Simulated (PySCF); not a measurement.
Gas-phase reaction: 4 GaH3.NH3 + 3 C4H8 (1-butene) → 4 Ga(CH3)3.NH3

Computed with PySCF and rigid-rotor harmonic-oscillator thermochemistry at 1 bar. S°(298 K) at PBE0/def2-TZVP differs from the NASA 1993 table for C4H8 (1-butene) (-15 J/mol/K); whether the harmonic model or the table's entry is off was not settled. † marks an energy on the PBE0/def2-TZVP geometry and frequencies; other levels use their own. MP2 freezes the core. All species are closed-shell singlets. Ga: all electrons, no relativistic terms. Adducts (GaH3.NH3, Ga(CH3)3.NH3) have no counterpoise correction, and HF, PBE, BLYP, B3LYP and PBE0 lack dispersion. GaH3.NH3: computed as isolated molecules; such fragments, hydroxides, amides, oligomers or adducts are transient or little studied in the gas. MP2 isn't extrapolated to the basis-set limit; its ΔH°(298 K) is -509.5 kJ in def2-SVP and -640.3 kJ in def2-TZVPP. The harmonic model lacks anharmonicity and excited electronic states, which grow with temperature; levels with a mode under 35 cm⁻¹ are left out. Internal rotation in C4H8 (1-butene) is treated as a harmonic vibration of one conformer, which makes the entropy rough. Soft modes under 120 cm⁻¹ make the harmonic entropy rough for GaH3.NH3, Ga(CH3)3.NH3.

```json
[
 {"level": "HF/def2-TZVP†", "ΔE electronic, kJ": "-443", "ΔH°(298 K), kJ": "-377", "ΔS°(298 K), J/K": "-316", "ΔG°(1000 K), kJ": "-98"},
 {"level": "MP2/def2-SVP†", "ΔE electronic, kJ": "-576", "ΔH°(298 K), kJ": "-509", "ΔS°(298 K), J/K": "-316", "ΔG°(1000 K), kJ": "-230"},
 {"level": "MP2/def2-TZVPP†", "ΔE electronic, kJ": "-707", "ΔH°(298 K), kJ": "-640", "ΔS°(298 K), J/K": "-316", "ΔG°(1000 K), kJ": "-361"},
 {"level": "PBE/def2-SVP", "ΔE electronic, kJ": "-526", "ΔH°(298 K), kJ": "-458", "ΔS°(298 K), J/K": "-315", "ΔG°(1000 K), kJ": "-179"},
 {"level": "PBE0/def2-SVP†", "ΔE electronic, kJ": "-560", "ΔH°(298 K), kJ": "-493", "ΔS°(298 K), J/K": "-316", "ΔG°(1000 K), kJ": "-214"},
 {"level": "r2SCAN/def2-TZVP†", "ΔE electronic, kJ": "-610", "ΔH°(298 K), kJ": "-543", "ΔS°(298 K), J/K": "-316", "ΔG°(1000 K), kJ": "-264"},
 {"level": "ωB97M-V/def2-TZVP†", "ΔE electronic, kJ": "-606", "ΔH°(298 K), kJ": "-540", "ΔS°(298 K), J/K": "-316", "ΔG°(1000 K), kJ": "-261"},
 {"level": "ωB97X-V/def2-TZVP†", "ΔE electronic, kJ": "-604", "ΔH°(298 K), kJ": "-537", "ΔS°(298 K), J/K": "-316", "ΔG°(1000 K), kJ": "-258"}
]
```
ΔH° is lowest at MP2/def2-TZVPP† and highest at HF/def2-TZVP†. No reference value is set beside these.
